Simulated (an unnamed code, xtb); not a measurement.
One start relaxed at several levels (xtb for GFN2-xTB, else the unnamed code in def2-SVP; the unnamed code runs restricted): Ga(Et)3 (intended: SMILES C[CH2][Ga]([CH2]C)[CH2]C), every atom displaced at random, sigma 0.10 A.

```xyz
22

Ga     0.3016     0.1255    -0.0734
C     -0.1186     1.2956    -1.6655
C     -1.6567     1.4528    -1.9327
H      0.3692     1.1283    -2.4592
H      0.2780     2.2593    -1.4564
H     -2.0540     1.6828    -1.1411
H     -1.8668     0.5095    -2.3772
H     -1.7313     2.1644    -2.8186
C      2.1879    -0.8020     0.0040
C      3.0266    -0.3741     1.3480
H      2.7981    -0.6832    -0.7712
H      2.1024    -1.9070     0.0893
H      2.3563    -0.5981     2.2195
H      3.2204     0.6213     1.1915
H      4.0995    -0.8308     1.1656
C     -1.1695    -0.1822     1.5013
C     -2.3222    -1.2401     0.8658
H     -1.6762     0.7109     1.7625
H     -0.5693    -0.6193     2.3958
H     -1.7263    -2.1874     0.5164
H     -2.7869    -1.1180     0.0107
H     -3.0620    -1.4081     1.6251
```
Charge 0, spin multiplicity 1.

PBE started from a stationary point reached with GFN2-xTB; PBE0 started from a stationary point reached with GFN2-xTB. Bonds are judged by distance (1.2 times the sum of covalent radii, 1.32 for bridging hydrogen, 1.5 where pieces are held stiffly; atoms across a flat four-ring of two O, N, S or halogen bridges, and doubly bridged s-block atoms, are not joined).

```json
[
 {"level": "GFN2-xTB", "first stationary point": "very flat minimum (lowest mode 12 cm⁻¹; its symmetry is not resolved)", "lowering from it (kcal/mol)": "0.0", "final structure": "same bonds", "point group": "C1", "C–C bonds (Å)": "1.531 to 1.535", "C–Ga bonds (Å)": "2.075 to 2.080", "C–H bonds (Å)": "1.091 to 1.098", "lowest mode (cm⁻¹)": "12", "rough cost (core-s, shared machine)": "-"},
 {"level": "PBE", "first stationary point": "very flat minimum (lowest mode 11 cm⁻¹; its symmetry is not resolved)", "lowering from it (kcal/mol)": "0.0", "final structure": "same bonds", "point group": "C1", "C–C bonds (Å)": "1.533 to 1.540", "C–Ga bonds (Å)": "2.005 to 2.008", "C–H bonds (Å)": "1.110 to 1.114", "lowest mode (cm⁻¹)": "11", "rough cost (core-s, shared machine)": "700 (from a pre-relaxed start)"},
 {"level": "PBE0", "first stationary point": "very flat minimum (lowest mode 17 cm⁻¹; its symmetry is not resolved)", "lowering from it (kcal/mol)": "0.0", "final structure": "same bonds", "point group": "C1", "C–C bonds (Å)": "1.525 to 1.531", "C–Ga bonds (Å)": "1.989 to 1.992", "C–H bonds (Å)": "1.102 to 1.106", "lowest mode (cm⁻¹)": "17", "rough cost (core-s, shared machine)": "2000 (from a pre-relaxed start)"}
]
```
